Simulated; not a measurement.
The numbers below are computed, except where a source is named.
Q: Isoelectronic series with 45 electrons, all held in the configuration [Kr] 4d8 5s1, which need not be the ground one along the series. Level of theory: scalar-relativistic Kohn-Sham, LDA (Slater exchange, Perdew-Wang correlation), spin-unpolarised, spherical densities, point nucleus (a radial shooting solver on a logarithmic mesh with Libxc functionals). Total energies (hartree) and orbital eigenvalues (eV):

ion    E (hartree)         5s         4d         4p         4s
Rh     -4779.50163    -4.5855    -6.1460   -50.5322   -82.5531
Cd3+   -5586.66853   -34.7528   -50.7202  -107.7865  -147.1114
Sb6+   -6465.45143   -78.8694  -116.4516  -186.8934  -234.6110
Xe9+   -7416.64538  -135.1016  -200.1482  -284.4123  -341.5610
La12+   -8441.3655  -202.8973  -300.7551  -399.3374  -467.0366
Nd15+   -9540.9369  -282.0640  -417.7840  -531.2760  -610.7959
Eu18+  -10716.8716  -372.5697  -550.9750  -680.0778  -772.8861
Dy21+  -11970.8693  -474.4754  -700.1824  -845.7141  -953.5175
Tm24+  -13304.8296  -587.9066  -865.3266  -1028.229  -1153.015
Hf27+  -14720.8713  -713.0398  -1046.369  -1227.715  -1371.797
Re30+  -16221.3584  -850.0974  -1243.300  -1444.300  -1610.372
Tl36+  -19486.5607  -1161.100  -1684.880  -1929.419  -2149.372
Po39+  -21257.5759  -1335.721  -1929.592  -2198.338  -2451.284
Fr42+  -23125.7552  -1523.627  -2190.310  -2485.120  -2775.985
Th45+  -25095.3983  -1725.302  -2467.091  -2790.009  -3124.534
Np48+  -27171.4370  -1941.304  -2759.995  -3113.265  -3498.156
Cm51+  -29359.5780  -2172.279  -3069.088  -3455.167  -3898.278
Es54+  -31666.4914  -2418.985  -3394.442  -3816.012  -4326.579
No57+  -34100.0676  -2682.316  -3736.131  -4196.114  -4785.053
Db60+  -36669.7746  -2963.336  -4094.229  -4595.805  -5276.093
Hs63+  -39387.1670  -3263.335  -4468.813  -5015.430  -5802.621

Estimate the row of Pt33+.

A: E (hartree) -17808.9338; 5s -999.3464; 4d -1456.128; 4p -1678.141; 4s -1869.333.

Timing: 22 timed runs behind this took 0.14 to 0.17 s of wall time each (median 0.15 s), on one thread (processor not recorded).
